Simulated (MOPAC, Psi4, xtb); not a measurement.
Approach curve of the dimer C2H6 ··· H6B3N3 (SMILES CC and B1NBNBN1). Monomers: optimised at B3LYP-D3(BJ) (def2-TZVP), held rigid. Orientation: lowest of the rigid-body minima from ten starts at GFN2-xTB. The monomers approach along the line of their centres of mass (distance R); nothing else relaxes.

GFN1-xTB (xtb); AM1, restricted, heats of formation (MOPAC); PM6, restricted, heats of formation (MOPAC); SAPT0/jun-cc-pVDZ, frozen core (Psi4).

Interaction energies in kcal/mol; the last columns give the difference from SAPT0:

| R / Å | GFN1-xTB | AM1 | PM6 | SAPT0/jun-cc-pVDZ | GFN1-xTB − SAPT0/jun-cc-pVDZ | AM1 − SAPT0/jun-cc-pVDZ | PM6 − SAPT0/jun-cc-pVDZ |
|---|---|---|---|---|---|---|---|
| 2.98 | 1.91 | 7.05 | 5.03 | 7.17 | -5.26 | -0.12 | -2.14 |
| 3.21 | -1.02 | 3.13 | 1.40 | 2.10 | -3.12 | 1.03 | -0.71 |
| 3.40 | -1.80 | 1.89 | 0.25 | 0.16 | -1.96 | 1.73 | 0.09 |
| 3.61 | -1.91 | 1.32 | -0.16 | -0.77 | -1.14 | 2.09 | 0.61 |
| 3.80 | -1.75 | 1.02 | -0.22 | -1.05 | -0.69 | 2.07 | 0.84 |
| 4.03 | -1.46 | 0.71 | -0.17 | -1.07 | -0.40 | 1.78 | 0.90 |
| 4.29 | -1.16 | 0.44 | -0.10 | -0.92 | -0.24 | 1.36 | 0.82 |
| 4.61 | -0.86 | 0.22 | -0.04 | -0.69 | -0.17 | 0.91 | 0.65 |
| 5.14 | -0.51 | 0.06 | -0.01 | -0.40 | -0.11 | 0.46 | 0.39 |
| 5.81 | -0.26 | 0.02 | 0.00 | -0.20 | -0.06 | 0.22 | 0.20 |
| 6.78 | -0.10 | 0.00 | 0.00 | -0.08 | -0.02 | 0.09 | 0.08 |
| 8.11 | -0.03 | 0.00 | 0.00 | -0.03 | 0.00 | 0.03 | 0.03 |

GFN1-xTB is furthest from SAPT0/jun-cc-pVDZ at 2.98 (-5.26 kcal/mol, below); its mean absolute difference over the points is 1.10 kcal/mol.

AM1 is furthest from SAPT0/jun-cc-pVDZ at 3.61 (2.09 kcal/mol, above); its mean absolute difference over the points is 0.99 kcal/mol.

PM6 is furthest from SAPT0/jun-cc-pVDZ at 2.98 (-2.14 kcal/mol, below); its mean absolute difference over the points is 0.62 kcal/mol.
